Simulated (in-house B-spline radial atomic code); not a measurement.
## Binding energies in Po

NIST's tabulated ground configuration is [Xe] 4f14 5d10 6s2 6p4; each binding energy is the energy of the ion with one electron taken from that subshell, relaxed, less that of the parent. All numbers are computed (Dirac-Hartree-Fock, average of configuration; Fermi nucleus of rms radius 5.5628 fm) with a radial B-spline atomic code at the basis-set limit, not measured. Energies include first-order Breit, QED and recoil terms.

```csv
subshell,X-ray name,binding energy (eV),-ε (eV),relaxation (eV)
1s,K,93102,93736.8,98.3
3s,M1,4168.9,4217.3,33.8
3d3/2,M4,2802.8,2844.1,36.0
3d5/2,M5,2688.3,2727.0,35.2
4s,N1,1002.7,1021.4,15.4
4d3/2,N4,506.9,521.6,14.0
4d5/2,N5,481.2,495.1,13.6
5s,O1,191,197.1,5.6
4f5/2,N6,190.8,204.2,13.8
4f7/2,N7,185,198.1,13.5
5d3/2,O4,41.12,44.84,3.75
5d5/2,O5,37.68,41.16,3.56
6s,P1,21.03,22.04,0.94
6p,-,8.58,9.14,0.55
```

Relaxation = -ε minus the binding energy without Breit, QED and recoil terms.

Emission lines follow as differences of binding energies, with λ = 12398.42 eV·Å / E:

| line | holes | energy (eV) | wavelength (Å) |
| --- | --- | --- | --- |
| M5-N7 | 3d5/2 → 4f7/2 | 2503.3 | 4.9528 |
| M4-N6 | 3d3/2 → 4f5/2 | 2612.0 | 4.7467 |

Q: What does it cost to remove both a 1s and a 5d5/2 electron?

A: 93156 eV, which is 16.42 eV more than the two single binding energies together.

Q: What does it cost to remove both a 5d5/2 and a 5d3/2 electron?

A: 93.079 eV, which is 14.27 eV more than the two single binding energies together.

Q: What does it cost to remove both a 1s and a 4d5/2 electron?

A: 93624 eV, which is 40.61 eV more than the two single binding energies together.

Timing: 37 timed runs behind this needed 1.5 to 1.8 s of wall time each (median 1.6 s), on one thread (processor not recorded).
